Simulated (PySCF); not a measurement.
AlCl₂FH₂O, neutral, multiplicity 1. Atoms are numbered in the order given.

```xyz
7

Al     0.2644    -0.0915    -0.0569
F      1.7467    -0.8730    -0.0575
Cl    -0.2505     0.9755     1.6919
Cl    -0.4537     0.6098    -1.8925
O     -0.7354    -1.7236     0.3752
H     -1.1796    -1.6384     1.2346
H     -0.1235    -2.4759     0.4303
```

Geometry optimised at ωB97X-D3(BJ)/def2-SVP.

Level of theory: PBE0/def2-TZVP (PySCF).

The molecule is in vacuum.

Computed frontier levels, gap, dipole moment and polarisability:
```json
{
  "highest_occupied_level": "-8.86 eV",
  "lowest_empty_level": "-0.83 eV",
  "orbital_gap": "8.03 eV",
  "dipole_moment": "5.07 D",
  "quadrupole, principal values (traceless, Buckingham form, about the centre of nuclear charge)": "-9.96, -7.21, 17.16 D·Å",
  "mean_static_polarisability": "49.8 bohr³ (7.38 Å³)",
  "polarisability_principal_values": "43.0, 48.9, 57.5 bohr³"
}
```
